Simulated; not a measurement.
Consider the isomerisation: `C=C[SiH2][SiH](O)O` → `O[SiH2]/C=C\[SiH2]O`.

Gas-phase electronic energies from the program, PBE0-D4/def2-TZVP geometries. CCSD(T)/CBS adds triple-zeta CCSD(T) − MP2 to the extrapolated MP2 energy (def2 sets, frozen cores). DFT in def2-TZVPP. B3LYP here is the variant with VWN-RPA as its local correlation; programs differ in this. Each species was taken in one conformer, which may not be the lowest.

`C=C[SiH2][SiH](O)O`:

```xyz
14

C    -0.759   -0.970    1.946
C    -1.048   -1.522    0.770
Si   -0.490   -0.844   -0.877
Si    1.039    0.913   -0.594
O     1.291    1.493   -2.115
O     0.490    2.070    0.449
H    -1.108   -1.399    2.882
H    -0.167   -0.063    2.030
H    -1.651   -2.430    0.770
H    -1.673   -0.364   -1.652
H     0.136   -1.932   -1.683
H     2.325    0.501    0.027
H     2.003    2.123   -2.240
H    -0.385    2.426    0.288
```

`O[SiH2]/C=C\[SiH2]O`:

```xyz
14

O     0.293   -1.846    0.853
Si    1.376   -1.113   -0.182
C     1.207    0.742   -0.214
C     0.082    1.469   -0.174
Si   -1.698    0.897   -0.130
O    -1.890   -0.702   -0.415
H     0.466   -1.757    1.792
H     2.762   -1.423    0.264
H     1.115   -1.733   -1.501
H     2.155    1.284   -0.255
H     0.195    2.557   -0.177
H    -2.437    1.618   -1.196
H    -2.252    1.310    1.193
H    -1.374   -1.304    0.141
```

```tsv
level	ΔE (kJ/mol)	difference from CCSD(T)/CBS
PBE-D4	9.6	8.7
r2SCAN-D4	1.9	1.0
B3LYP-D4	-0.9	-1.8
ωB97X-V	2.9	2.0
ωB97M-V	-3.0	-3.9
PBE	12.1	11.2
r2SCAN	2.4	1.5
B3LYP	3.2	2.3
HF/def2-TZVPP	0.4	-0.5
SCS-MP2/def2-TZVPP	-5.0	-5.9
CCSD/def2-TZVPP	1.1	0.2
HF/def2-QZVPP	0.3	-0.6
MP2/def2-QZVPP	-5.3	-6.2
SCS-MP2/def2-QZVPP	-4.6	-5.5
MP2/CBS(def2)	-5.0	-5.9
CCSD/CBS(def2)	1.7	0.8
CCSD(T)/CBS	0.9	0
```

Largest T1 diagnostic among the species: 0.013.

The D4 term adds −4.1 kJ/mol with B3LYP and −2.1 kJ/mol with PBE0; it sums over pairs of atoms, weighted by their polarisabilities, and B3LYP, whose exchange is more repulsive, gets the larger term.

CCSD(T)/CBS has its own doubt, a few kJ/mol and more with outer-core shells, so smaller differences from it don't rank the levels.

Wall-clock times of runs on species here (14 atoms): PBE-D4/def2-TZVPP single point (2 runs), 2.7 to 17 s each; CCSD(T)/def2-TZVPP single point (2 runs), 7 to 21 s each; wB97M-V/def2-TZVPP single point (2 runs), 4.7 to 24 s each; wB97X-V/def2-TZVPP single point (2 runs), 3.6 to 30 s each; B3LYP-D4/def2-TZVPP single point (2 runs), 3.1 to 33 s each; PBE0-D4/def2-TZVP relaxation (2 runs), 77 s to 1.7 min each. They ran on one NVIDIA H100 GPU, with 2 threads of AMD EPYC 7R13. The hosts and some GPUs were shared, so the times are rough. The program was a development build.
